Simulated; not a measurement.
The numbers below are computed, except where a source is named.
Species: La VIII. Configuration: [Ar] 3d10 4s2 4p5 4d10 5s2 5p3 (not the ground configuration). Code: a radial shooting solver on a logarithmic mesh with Libxc functionals. Model: non-relativistic Kohn-Sham, PBE, spin-polarised, spherical densities, point nucleus; open shells are filled with parallel spins first (spin-orbit coupling, left out, can overturn this in heavy ions); relativity is left out, which matters for an element this heavy.

Unscreened Slater integrals over Kohn-Sham orbitals (hartree). They are taken over the spin-up orbitals.

\begin{tabular}{lr}
integral & value \\ \hline
F0(5p,5p) & 0.57204 \\
F2(5p,5p) & 0.31332 \\
F0(5p,5s) & 0.59046 \\
G1(5p,5s) & 0.41002 \\
F0(5p,4d) & 0.70159 \\
F2(5p,4d) & 0.22064 \\
G1(5p,4d) & 0.063450 \\
G3(5p,4d) & 0.063396 \\
F0(5p,4p) & 0.70844 \\
F2(5p,4p) & 0.20849 \\
G0(5p,4p) & 0.042868 \\
G2(5p,4p) & 0.056348 \\
F0(5s,5s) & 0.61153 \\
F0(5s,4d) & 0.74118 \\
G2(5s,4d) & 0.078494 \\
F0(5s,4p) & 0.74894 \\
G1(5s,4p) & 0.061372 \\
F0(4d,4d) & 1.2067 \\
F2(4d,4d) & 0.61760 \\
F4(4d,4d) & 0.41447 \\
F0(4d,4p) & 1.2446 \\
F2(4d,4p) & 0.64290 \\
G1(4d,4p) & 0.81533 \\
G3(4d,4p) & 0.51243 \\
F0(4p,4p) & 1.2875 \\
F2(4p,4p) & 0.67841 \\
\end{tabular}

Derived for the open shells (J is the average intra-shell exchange parameter used in DFT+U). 4p: J = F2/5 = 0.1357 hartree. 5p: J = F2/5 = 0.06266 hartree.

Run time: the calculation behind this took 0.25 s of wall time on one thread (processor not recorded).
